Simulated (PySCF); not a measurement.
Ionisation energy of Bh⁹¹⁺ by level of theory

Bh⁹¹⁺ [Ne] 3s2 3p4 (3P) → Bh⁹²⁺ [Ne] 3s2 3p3 (4S), as a difference of total energies. All numbers are calculated (PySCF 2.14, scalar relativity by spin-free X2C-1e, in an uncontracted even-tempered set (16 s from 36 bohr⁻², ratio 2.5; 13 p from 47 bohr⁻², ratio 2.5; 4 d from 180 bohr⁻², ratio 2.7; 4 f from 280 bohr⁻², ratio 2.7)). Correlated levels: outer shells: 1s2 frozen; virtual orbitals above 40 to 60 times the deepest correlated orbital energy dropped. The calculations carry no spin-orbit coupling.

```json
{"method": "UHF", "ionisation energy (eV)": "14920.5"}
{"method": "MP2 (outer shells)", "ionisation energy (eV)": "14922.1"}
{"method": "SCS-MP2 (outer shells)", "ionisation energy (eV)": "14922.1"}
{"method": "CCSD (outer shells)", "ionisation energy (eV)": "14922.1"}
{"method": "CCSD(T) (outer shells)", "ionisation energy (eV)": "14922.1"}
```

Spin-orbit coupling is strong in these open shells (close to jj coupling). The scalar numbers leave it out and a first-order estimate fails, so it can dominate the gap to the real levels.

The ground level that NIST lists for one species does not belong to the high-spin term computed here, so part of any gap is the choice of state.

Breit and QED terms and the two-electron picture change are absent.

For comparison: 14300 ± 300 eV (theoretical estimate listed by NIST; NIST Atomic Spectra Database, ionization energies).
